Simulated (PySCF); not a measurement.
Isomers of C5H5FO3, mass 132.022 u with the commonest isotopes. Level of theory: PBE0/pcSseg-1 in PySCF (dipole) on a GFN2-xTB geometry, gas phase. One conformer each, none proved a minimum here; rigid rotors.

Question: Order these by radius of gyration √(Σ m r²/M), smallest first.
A. `[CH3:1][O:2][C@H:3]1[CH:4]=[C:5]([F:6])[O:7][C:8]1=[O:9]` with C1–O2–C3–C4 173°
B. `[O:1]=[C:2]1[O:3][CH:4]=[C:5]1[CH2:6][O:7][CH2:8][F:9]` with C4–C5–C6–O7 80°, C5–C6–O7–C8 61°, C6–O7–C8–F9 -76°
C. `[CH2:1]=[CH:2][O:3]/[C:4]([F:5])=[CH:6]\[O:7][CH:8]=[O:9]` with C1–C2–O3–C4 180°, C2–O3–C4–F5 0°, C4–C6–O7–C8 180°, C6–O7–C8–O9 0°

Answer: B (1.972 Å), A (2.052 Å), C (2.455 Å).

Question: Order these by out-of-plane moment Σ m c² = (Ia + Ib − Ic)/2, largest first.
A. `[CH3:1][O:2][C@H:3]1[CH:4]=[C:5]([F:6])[O:7][C:8]1=[O:9]` with C1–O2–C3–C4 173°
B. `[CH2:1]=[CH:2][O:3]/[C:4]([F:5])=[CH:6]\[O:7][CH:8]=[O:9]` with C1–C2–O3–C4 180°, C2–O3–C4–F5 0°, C4–C6–O7–C8 180°, C6–O7–C8–O9 0°
C. `[O:1]=[C:2]1[O:3][CH:4]=[C:5]1[CH2:6][O:7][CH2:8][F:9]` with C4–C5–C6–O7 80°, C5–C6–O7–C8 61°, C6–O7–C8–F9 -76°

Answer: C (66.51 u·Å²), A (13.33 u·Å²), B (0.00 u·Å²).

Question: Order these by rotational constant B, smallest first.
A. `[O:1]=[C:2]1[O:3][CH:4]=[C:5]1[CH2:6][O:7][CH2:8][F:9]` with C4–C5–C6–O7 80°, C5–C6–O7–C8 61°, C6–O7–C8–F9 -76°
B. `[CH3:1][O:2][C@H:3]1[CH:4]=[C:5]([F:6])[O:7][C:8]1=[O:9]` with C1–O2–C3–C4 173°
C. `[CH2:1]=[CH:2][O:3]/[C:4]([F:5])=[CH:6]\[O:7][CH:8]=[O:9]` with C1–C2–O3–C4 180°, C2–O3–C4–F5 0°, C4–C6–O7–C8 180°, C6–O7–C8–O9 0°

Answer: C (750.1 MHz), B (1210 MHz), A (1289 MHz).

```tsv
SMILES	point group	Ia (u·Å²)	Ib (u·Å²)	Ic (u·Å²)	κ	μa (D)	μb (D)	μc (D)
CO[C@H]1C=C(F)OC1=O	C1	151.23	417.78	542.34	-0.77	0.89	2.11	1.38
O=C1OC=C1COCF	C1	187.95	392.20	447.14	-0.80	1.82	2.96	0.55
C=CO/C(F)=C\OC=O	Cs	121.81	673.76	795.57	-0.93	2.50	0.97	0.00
```

Cost: 3 timed runs behind this (PBE0/pcSseg-1 NMR shielding; inputs of 14 atoms) took 23 to 57 s of wall time each, on one thread of AMD EPYC (where recorded). Some hosts were shared, so the times are rough.
